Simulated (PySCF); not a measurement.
Choosing a molecule for a target property.

All species are isolated and taken at one optimised geometry, non-relativistic unless stated; the electronic structure was computed with PySCF and density fitting.

Dipoles, sizes and rotational constants follow the conformer. The torsions of the flexible species, by atom-mapped SMILES:
- `[CH2:1]=[C:2]([CH3:3])[Si@H:4]([Cl:5])[CH2:6][CH3:7]`: C1–C2–Si4–Cl5 -128°, C2–Si4–C6–C7 -55°
- `[CH2:1]=[CH:2][c:3]1[cH:4][n:5]([CH3:6])[cH:7][p:8]1`: C1–C2–C3–C4 -179°
- `[CH2:1]=[CH:2][Si@@H:3]([Cl:4])[CH2:5][CH2:6][CH3:7]`: C1–C2–Si3–Cl4 134°, C2–Si3–C5–C6 61°, Si3–C5–C6–C7 -178°
- `[CH3:1][PH:2][c:3]1[cH:4][cH:5][cH:6][cH:7][n:8]1`: C1–P2–C3–C4 -152°
- `[CH3:1][CH2:2][NH:3][SiH2:4][SiH2:5][NH2:6]`: C1–C2–N3–Si4 145°, C2–N3–Si4–Si5 -52°, N3–Si4–Si5–N6 -152°, H–N6–Si5–Si4 47°, H–N6–Si5–Si4 -175°

Question: Wanted: dipole moment above 3 D (B3LYP/def2-SVPD) and HOMO energy above -6.4 eV (B3LYP/def2-SVPD), at GFN2-xTB geometries. Which candidate meets both?
A. `CC(=C)[Si@@H](CC)Cl`
B. `Cn1cc(pc1)C=C`
C. `Cc1nccpc1C`
D. `[Si@H](C=C)(Cl)CCC`

Answer: B. Computed values:
| species | dipole moment | HOMO energy |
| --- | --- | --- |
| Cc1nccpc1C | 1.04 D | -6.98 eV |
| CC(=C)[Si@@H](CC)Cl | 1.85 D | -7.50 eV |
| [Si@H](C=C)(Cl)CCC | 2.08 D | -7.81 eV |
| Cn1cc(pc1)C=C | 4.02 D | -5.91 eV |

Question: Wanted: electronic spatial extent ⟨r²⟩ about the centre of nuclear charge above 1500 bohr² (B3LYP/def2-SVPD) and lowest singlet excitation above 4.2 eV (TDDFT B3LYP/def2-SVPD), at GFN2-xTB geometries. Which candidate meets both?
A. `CPC1=CC=CC=N1`
B. `Cc1nccpc1C`
C. `C=C(C)[Si@H](Cl)CC`
D. `C=C[Si@@H](Cl)CCC`
E. `CCN[SiH2][SiH2]N`

Answer: D. Computed values:
```
           species  electronic spatial extent ⟨r²⟩ about the centre of nuclear charge  lowest singlet excitation
        Cc1nccpc1C                                                         1072 bohr²                    3.88 eV
     CPC1=CC=CC=N1                                                         1201 bohr²                    4.52 eV
C=C(C)[Si@H](Cl)CC                                                         1325 bohr²                    6.28 eV
  CCN[SiH2][SiH2]N                                                         1370 bohr²                    4.78 eV
 C=C[Si@@H](Cl)CCC                                                         1599 bohr²                    6.16 eV
```

Timing: 6 timed runs behind this (TDDFT B3LYP/def2-SVPD; inputs of 16 to 18 atoms) took 62 s to 1.8 min of wall time each (median 96 s), on one thread of various Arm Neoverse and Intel Xeon processors (where recorded). Some hosts were shared with other jobs, which can slow a run.
